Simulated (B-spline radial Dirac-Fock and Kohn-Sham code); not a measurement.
# The L2-M45M45 Auger spectrum of Bk⁴³⁺

System: the Bk⁴³⁺ ion in the configuration [Kr] 4d10 4f8.

Input of the calculation (task.json; shells as n, l, electrons):

```json
{"items": [{
  "Z": 97,
  "q": 43,
  "cfg": [[1, 0, 2], [2, 0, 2], [2, 1, 6], [3, 0, 2], [3, 1, 6], [3, 2, 10], [4, 0, 2], [4, 1, 6], [4, 2, 10], [4, 3, 8]],
  "A": 247,
  "rrms": 5.8153,
  "do": ["binding", "quiet", "double"]
}]}
```

Command: `python xray_run.py task.json out`

Model: Dirac-Fock (average of configuration) total-energy differences with a finite nucleus, the Breit interaction including its frequency dependence, and self-energy and vacuum-polarisation corrections. Program: a radial atomic solver. The two-hole levels come from diagonalising the Coulomb interaction among the jj configurations; intensities are independent-particle Coulomb rates. Kinetic energies are from the vacuum level. Correlation energy is missing from these numbers. Open outer shells are spectators and are not coupled to the holes.

| kinetic energy (eV) | J | leading jj holes (weight) | leading LS term (weight) | intensity (%) |
| --- | --- | --- | --- | --- |
| 13770.9 | 0 | M4M4 (1.00) | ³P0 (0.55) | 1.8 |
| 13803.6 | 2 | M4M4 (1.00) | ³F2 (0.64) | 17.7 |
| 14020.7 | 4 | M4M5 (1.00) | ¹G4 (0.83) | 67.5 |
| 14021.8 | 1 | M4M5 (1.00) | ³P1 (1.00) | 1.0 |
| 14028.1 | 2 | M4M5 (1.00) | ³P2 (0.51) | 1.3 |
| 14041.5 | 3 | M4M5 (1.00) | ³F3 (1.00) | 8.3 |
| 14227.9 | 0 | M5M5 (1.00) | ¹S0 (0.55) | 0.1 |
| 14256.0 | 2 | M5M5 (1.00) | ¹D2 (0.49) | 1.5 |
| 14267.6 | 4 | M5M5 (1.00) | ³F4 (0.83) | 0.7 |

The strongest line, by its leading LS label ¹G4, lies at 14020.7 eV. The mean weight of the leading component is 1.00 in jj and 0.71 in LS coupling, so jj labels describe these levels better.
